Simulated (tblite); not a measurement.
Compound: C2H6BFO3.
SMILES with atom numbers: `[CH3:1][C@@H:2]([F:3])[O:4][B:5]([OH:6])[OH:7]` (hydrogens: H8, H9, H10 on C1; H11 on C2; H12 on O6; H13 on O7)

Computed with GFN2-xTB (tblite), gas phase: nudged elastic band of 9 images (0 to 8), spring 0.2 eV/Å², climbing image at the end, force threshold 0.05 eV/Å. The top image wasn't refined or checked by frequencies; at this threshold it can lie a kcal/mol or more above the true saddle point of the method.

The band describes a rotation about C2–O4 (sp3 C–F carbon, boron-bound oxygen), followed by the dihedral C1–C2–O4–B5, from the optimised start (159°) to a second optimised geometry at -61°.

**Question.** How does the energy change from image to image?

**Answer.** 
```json
{"image": "0", "dihedral (°)": "159", "E (kJ/mol)": "0.00", "C2–O4 (Å)": "1.381", "C1···B5 (Å)": "3.67", "largest true force (eV/Å)": "0.01"}
{"image": "1", "dihedral (°)": "175", "E (kJ/mol)": "0.85", "C2–O4 (Å)": "1.380", "C1···B5 (Å)": "3.70", "largest true force (eV/Å)": "0.03"}
{"image": "2", "dihedral (°)": "-170", "E (kJ/mol)": "3.60", "C2–O4 (Å)": "1.381", "C1···B5 (Å)": "3.70", "largest true force (eV/Å)": "0.03"}
{"image": "3", "dihedral (°)": "-155", "E (kJ/mol)": "7.67", "C2–O4 (Å)": "1.381", "C1···B5 (Å)": "3.67", "largest true force (eV/Å)": "0.04"}
{"image": "4", "dihedral (°)": "-136", "E (kJ/mol)": "11.15", "C2–O4 (Å)": "1.381", "C1···B5 (Å)": "3.61", "largest true force (eV/Å)": "0.03"}
{"image": "5", "dihedral (°)": "-116", "E (kJ/mol)": "12.05", "C2–O4 (Å)": "1.381", "C1···B5 (Å)": "3.51", "largest true force (eV/Å)": "0.04"}
{"image": "6", "dihedral (°)": "-94", "E (kJ/mol)": "9.34", "C2–O4 (Å)": "1.380", "C1···B5 (Å)": "3.36", "largest true force (eV/Å)": "0.05"}
{"image": "7", "dihedral (°)": "-74", "E (kJ/mol)": "4.02", "C2–O4 (Å)": "1.381", "C1···B5 (Å)": "3.16", "largest true force (eV/Å)": "0.05"}
{"image": "8", "dihedral (°)": "-61", "E (kJ/mol)": "0.30", "C2–O4 (Å)": "1.381", "C1···B5 (Å)": "3.09", "largest true force (eV/Å)": "0.01"}
```

Barriers of this band. The top is image 5 at -116°: 12.05 kJ/mol forward and 11.75 kJ/mol back; the end lies 0.30 kJ/mol above the start. The central bond keeps its length to 0.001 Å.

**Question.** What rate follows at 298 K for crossing this barrier forward?

**Answer.** Taking the electronic barrier for the free energy of activation (no zero-point or entropy terms, transmission 1), rate = (kT/h)·exp(−ΔE/kT) ≈ 5 × 10^10 s⁻¹, whose inverse is 2 × 10^-11 s. An error of 1 kcal/mol in the barrier changes this by a factor of 5, and the method and the loose band can each miss by that much or more.

What follows is the cost of the whole band run. Time: 2.7 s; peak memory 0.18 GiB. Hardware: one thread of an Arm Neoverse V1, shared host.
